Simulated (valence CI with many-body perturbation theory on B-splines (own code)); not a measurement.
# Ds79+: key properties

Calculated by valence CI with perturbative core correlation (CI+MBPT): three valence electrons over a frozen Dirac-Fock core [Ar] 3d10, a basis of 11 s, 11 p, 9 d, 7 f, 5 g, 2 h, 1 i functions for each j, with the one-electron correlation potential Σ1 (screened to all orders), the two-electron term Σ2, the three-electron term Σ3, Breit, model QED; selected single and double excitations, second order for the rest (own B-spline code, finite nucleus).

No measured spectrum was set against this ion. As an estimate, large intervals hold to a few tenths of a per cent, small ones and those within an open d or f shell to about a per cent.

Levels are named by their leading jj configuration (3d3/2^4 stands for four electrons in 3d with j = 3/2), which in mixed levels can hold well under half, so a name can repeat and another be missing.

Rates and lifetimes use the calculated energies. Strong lines usually hold to 10 to 20 %, long lifetimes can be off by a factor of two.

(1) What is the ground level?

(2) Name the longest-lived excited levels whose lifetime is computed, and their main decay.

(3) Among levels below 2610.1 eV, which E1 lines absorb most strongly from the ground level?

(4) How well does LS coupling describe the low levels?

(5) What is the ionisation energy?

(6) What are the static dipole polarisabilities of the lowest levels?

(7) Where does the other parity begin?

Answers

(1) (4s^2 4p1/2) J=1/2, composition 100 % 4s2 4p 2P°, g = 0.644.

(2) (4s 4p3/2 4d5/2) J=9/2 at 2351.2 eV lives 210 ps, mostly by M1 to (4s 4p1/2 4d5/2) J=7/2.

(3) to (4s^2 4d3/2) J=3/2 at 1.063 nm, f = 1.24; to (4s 4p1/2 4p3/2) J=3/2 at 1.148 nm, f = 0.655; to (4s 4p1/2 4p3/2) J=1/2 at 1.144 nm, f = 0.564.

(4) Among the lowest 20 levels the leading LS term, summed over configurations, holds 64 % on average. For single configurations the figures are 63 % in LS and 98 % in jj coupling. Terms mix most in the J = 3/2 level at 1373.7 eV, where the leading one holds 33 %.

(5) 7351 eV; NIST lists 7350 ± 140 eV (theoretical).

(6) (4s^2 4p1/2) J=1/2 0.00293 bohr³, of which the core gives 0.000295.

(7) At (4s 4p1/2^2) J=1/2, 205.1 eV.

Timing: the run behind this needed 2 min (wall time) on one thread of Arm Neoverse V1. The host was shared, so the time is rough.
